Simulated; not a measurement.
A set of 12 reactions (isomerisation), with CCSD(T)/CBS values in kJ/mol:

```csv
reaction,ΔE
`NCOCN` → `NCNCO`,-3.0
`N=C1[SiH2]C1F` → `FC1=C[SiH2]N1`,-202.1
`[BH3-][N+]#CC` → `BNC=C`,-100.7
`C/C=C\BN` → `BNC(=C)C`,47.4
`C/C=C\BN` → `NCC1BC1`,272.1
`ClCC1=C[SiH2]1` → `ClC1=CC[SiH2]1`,-84.7
`C[BH][GeH2][Cl]` → `B[CH2][GeH2][Cl]`,-7.4
`C#CC[SiH2]F` → `F/C=C1/C[SiH2]1`,234.0
`B[SiH](O)[SiH3]` → `[SiH3]BO[SiH3]`,-140.2
`[SiH3]C1=CC1Br` → `[SiH3]C1=C(Br)C1`,18.2
`CSC(O)S` → `CC(O)(S)S`,-22.6
`C=NB(C)[SiH3]` → `BN([SiH3])C=C`,-47.7
```

Computed with an electronic-structure code on PBE0-D4/def2-TZVP structures; ΔE is electronic, products minus reactants. CCSD(T)/CBS adds triple-zeta CCSD(T) − MP2 to the extrapolated MP2 energy (def2 sets, frozen cores). This one scheme is used for every species. Double bonds are as drawn, so ΔE can hold a change between cis and trans. DFT in def2-TZVPP. B3LYP here is the variant with VWN-RPA as its local correlation; programs differ in this. For Br, Ge outer-core shells are correlated without core-valence functions, which leaves a few kJ/mol of doubt a bond. Scalar relativity is left out up to krypton. One conformer a species, not always the lowest.

(1) Give the mean, mean absolute and largest difference (level minus CCSD(T)/CBS, kJ/mol) for: PBE-D4, PBE0-D4, B3LYP-D4, ωB97X-V, ωB97M-V, B2PLYP, PBE0, MP2/def2-TZVPP, SCS-MP2/def2-TZVPP, CCSD/def2-TZVPP, CCSD(T)/def2-TZVPP, MP2/def2-QZVPP, HF/CBS(def2), CCSD/CBS(def2). (Best estimate.)

The largest T1 diagnostic in the set is 0.015, for `C=NB(C)[SiH3]` (customary mark 0.02).

CCSD(T)/CBS is a level of theory with its own doubt, and the functionals carry their triple-zeta basis error, so these figures describe this set and don't rank the functionals.

Results:

(1) The program gave:
```csv
level,mean,mean absolute,largest
PBE-D4,3.0,15.1,-53.4
PBE0-D4,-0.9,9.7,-42.0
B3LYP-D4,2.8,6.5,-16.7
ωB97X-V,-2.5,5.3,-24.6
ωB97M-V,-1.8,3.6,-17.6
B2PLYP,2.4,4.7,9.8
PBE0,-0.2,10.0,-41.6
MP2/def2-TZVPP,-1.9,6.2,17.3
SCS-MP2/def2-TZVPP,-0.6,5.8,17.0
CCSD/def2-TZVPP,-0.3,1.5,-4.7
CCSD(T)/def2-TZVPP,-0.2,2.9,7.2
MP2/def2-QZVPP,-1.8,6.0,12.9
HF/CBS(def2),-0.2,12.5,29.2
CCSD/CBS(def2),-0.1,2.1,5.9
```

Wall-clock times of runs on species here (9 to 13 atoms): PBE-D4/def2-TZVPP single point (23 runs), 1.1 to 4.5 s each on 2 to 4 threads, plus one NVIDIA H100 GPU for one of the runs; PBE0-D4/def2-TZVP vibrational analysis (12 runs), 56 s to 11 min each on 2 to 4 threads, plus one NVIDIA H100 GPU for one of the runs. They ran on various AMD EPYC, Arm Neoverse and Intel Xeon processors (where recorded). Some hosts and some GPUs were shared, so the times are rough. The program was a development build.
